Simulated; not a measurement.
Ideal-gas functions of `F[CH]([SbH2])C(=[Se])Br` at 400 K and 1 bar, from a frequency run at PBE0-D4/def2-TZVP.

Molar mass 326.67 g/mol, point group C1 (symmetry number 1), electronic degeneracy 1, moments of inertia 516.584, 1061.837, 1418.457 u Å². Harmonic wavenumbers (cm⁻¹, unscaled): 34, 71, 91, 159, 196, 237, 333, 392, 515, 581, 645, 672, 831, 849, 1011, 1136, 1231, 1337, 1967, 1984, 3079.

Use S(trans) = R[1.5 ln M + 2.5 ln T − 1.1517]; rotational temperatures θ = 24.2544 K / I; S(rot) = R[ln(√π/σ · √(T³/θAθBθC)) + 1.5]; for each mode x = 1.438777 ν̃/T, S = R[x/(eˣ − 1) − ln(1 − e⁻ˣ)] and H = RT x/(eˣ − 1); 1 cm⁻¹ = 0.0119627 kJ/mol; R = 8.31446 J/(mol·K).

By hand: the entropy, in J/(mol·K).

Translation 187.2. Rotation: θ = 0.047, 0.0228, 0.0171 K, giving 137.3. Vibration, mode by mode: 25.79, 19.69, 17.64, 13.07, 11.39, 9.89, 7.29, 6.11, 4.28, 3.55, 2.96, 2.74, 1.75, 1.66, 1.04, 0.72, 0.54, 0.40, 0.06, 0.05, 0.00, in all 130.6. Electronic 0.0. Sum 455.1 J/(mol·K).

By hand: H − E and G − E in kJ/mol, counted from the electronic energy.

Zero-point energy ½ × 17351 × 0.0119627 = 103.8; thermal vibration 24.6; translation, rotation and pV give 4 RT = 13.3. H − E = 141.7 kJ/mol, and G − E = 141.7 − 400 × 455.1/1000 = -40.3 kJ/mol.

Vibration gives 29 % of the entropy, 63.1 J/(mol·K) of it from the modes under 150 cm⁻¹: soft modes count most, and the harmonic formula is weakest for them. The sum counts one conformer and one mirror image; others add a mixing term.

Wall-clock times of runs on this molecule (9 atoms): PBE0-D4/def2-TZVP relaxation, 5.9 min; PBE0-D4/def2-TZVP vibrational analysis, 7.5 min. They ran on 4 threads (processor not recorded). The program was a development build.
